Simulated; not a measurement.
Cn, configuration [Hg] 5f14 6p5 6d10 7s2 7d1 (a chosen configuration; the ground configuration is not known). All-electron calculation, Dirac Kohn-Sham, LDA (Slater exchange, Perdew-Wang correlation), spin-unpolarised, spherical densities, point nucleus; open shells fill j = l - 1/2 first. Program: a radial shooting solver on a logarithmic mesh with Libxc functionals.

Radial electron density D(r) = 4 pi r^2 rho(r):

```
   r/bohr * D(r) (the largest magnitude, 230, reaches the edge; | marks zero)
0.0006412 |           *
0.0007646 |              *
0.0009117 |                *
 0.001087 |                   *
 0.001307 |                       *
 0.001558 |                           *
 0.001858 |                               *
 0.002216 |                                   *
 0.002663 |                                       *
 0.003176 |                                          *
 0.003787 |                                             *
 0.004516 |                                               *
 0.005428 |                                                *
 0.006472 |                                                *
 0.007718 |                                              *
 0.009203 |                                           *
  0.01106 |                                         *
  0.01319 |                                        *
  0.01573 |                                         *
  0.01876 |                                            *
  0.02255 |                                                 *
  0.02688 |                                                    *
  0.03206 |                                                     *
  0.03823 |                                                   *
  0.04595 |                                              *
  0.05479 |                                            *
  0.06534 |                                               *
  0.07791 |                                                    *
  0.09365 |                                                      *
   0.1117 |                                                *
   0.1332 |                                        *
   0.1588 |                                      *
   0.1909 |                                         *
   0.2276 |                                         *
   0.2714 |                                 *
   0.3236 |                      *
    0.389 |                 *
   0.4638 |                 *
   0.5531 |                *
   0.6595 |             *
   0.7928 |         *
   0.9453 |      *
    1.127 |    *
    1.344 |   *
    1.616 | *
    1.927 | *
    2.297 |*
     2.74 *
    3.293 *
    3.927 *
    4.682 *
    5.583 *
    6.711 *
    8.003 *
    9.543 *
    11.38 *
    13.68 *
    16.31 *
    19.45 *
    23.19 *
    27.88 *
```

D(r) has 6 maxima, at r = 0.00547, 0.0306, 0.0885, 0.210, 0.487, 8.67 bohr, and minima at 0.0134, 0.0539, 0.154, 0.415, 5.49 bohr, inside which lie 2.26, 10.53, 30.34, 63.65, 111.10 electrons.

Timing: the run behind this needed 0.37 s on one thread of Intel Xeon Platinum 8259CL. The host was shared with other jobs.
